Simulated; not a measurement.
Values are calculated unless marked as measured or tabulated.
The einsteinium ion Es4+, configuration [Rn] 5f9 (the NIST ground configuration). Code: a radial shooting solver on a logarithmic mesh with Libxc functionals. Model: scalar-relativistic Kohn-Sham, r2SCAN, spin-polarised, spherical densities, finite nucleus; open shells are filled with parallel spins first (spin-orbit coupling, left out, can overturn this in heavy ions); meta-GGA in the generalised Kohn-Sham scheme; Fermi nuclear charge, rms radius 5.85 fm (estimated from 0.836 A^(1/3) + 0.57 fm).

Unscreened Slater integrals over Kohn-Sham orbitals (eV). They are taken over the spin-up orbitals. Empty in this configuration: 6d.

integral,value
"F0(5f,5f)",23.726
"F2(5f,5f)",11.917
"F4(5f,5f)",7.8283
"F6(5f,5f)",5.7652
"F0(5f,6p)",18.416
"F2(5f,6p)",8.0354
"G2(5f,6p)",4.8917
"G4(5f,6p)",3.6977
"F0(5f,6s)",21.101
"G3(5f,6s)",6.3477
"F0(5f,6d)",14.349
"F2(5f,6d)",4.8547
"F4(5f,6d)",2.5867
"G1(5f,6d)",2.3525
"G3(5f,6d)",1.9172
"G5(5f,6d)",1.4913
"F0(6p,6p)",16.158
"F2(6p,6p)",8.8913
"F0(6p,6s)",17.561
"G1(6p,6s)",10.907
"F0(6p,6d)",13.352
"F2(6p,6d)",6.6553
"G1(6p,6d)",7.4359
"G3(6p,6d)",4.7153
"F0(6s,6s)",19.633
"F0(6s,6d)",13.983
"G2(6s,6d)",3.7895
"F0(6d,6d)",11.787
"F2(6d,6d)",6.4016
"F4(6d,6d)",4.3328

Derived for the open shells (J is the average intra-shell exchange parameter used in DFT+U). 5f: F4/F2 = 0.657, F6/F2 = 0.484, J = (286 F2 + 195 F4 + 250 F6)/6435 = 0.9908 eV.

The calculation behind this took 0.31 s (wall time) on one thread (processor not recorded).
